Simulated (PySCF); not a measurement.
C2H6N2OSi, SMILES N[Si@H](C)N=C=O. Heavy atoms are numbered as in [CH3:1][Si@@H:2]([NH2:3])[N:4]=[C:5]=[O:6]. Hydrogens are named by the atom that carries them.

Geometry optimised at B3LYP-D3(BJ)/def2-SVP. The structure was generated by enumeration; whether it is a known compound was not checked. Other conformers were not sampled.

The numbers are results of PBE/def2-TZVP run with PySCF, not measurements.

ESP charges are fitted to the potential on shells at 1.4 to 2.0 van der Waals radii. Atomic charges (e), one atom of each kind:

| atom | meta-Löwdin | IAO | ESP fit | Mulliken |
|---|---|---|---|---|
| C1 (CH3) | (withheld) | -0.75 | -0.76 | -0.46 |
| Si2 (SiH) | 0.95 | 1.13 | 1.03 | 0.33 |
| N3 (NH2) | (withheld) | -0.84 | -1.09 | -0.56 |
| N4 | (withheld) | -0.56 | -0.67 | -0.12 |
| C5 | 0.44 | 0.48 | 0.65 | 0.17 |
| O6 | (withheld) | -0.36 | -0.39 | -0.20 |
| H on C1 | 0.13 | 0.16 | 0.21 | 0.13 |
| H on Si2 | -0.11 | -0.14 | -0.16 | -0.03 |
| H on N3 | 0.24 | 0.27 | 0.40 | 0.23 |

### Question
Fill in the missing entries. (Estimate from the structure and the level; the computed values follow.)

### Answer

- C1 (CH3), meta-Löwdin: -0.62
- N3 (NH2), meta-Löwdin: -0.72
- N4, meta-Löwdin: -0.48
- O6, meta-Löwdin: -0.35

Computed Mayer and Wiberg (Löwdin basis) orders of the bonds:
```csv
bond,Mayer,Wiberg
C1–Si2,1.03,1.21
Si2–N3,1.26,1.54
Si2–N4,1.01,1.24
N4–C5,2.07,2.51
C5–O6,2.11,2.82
```
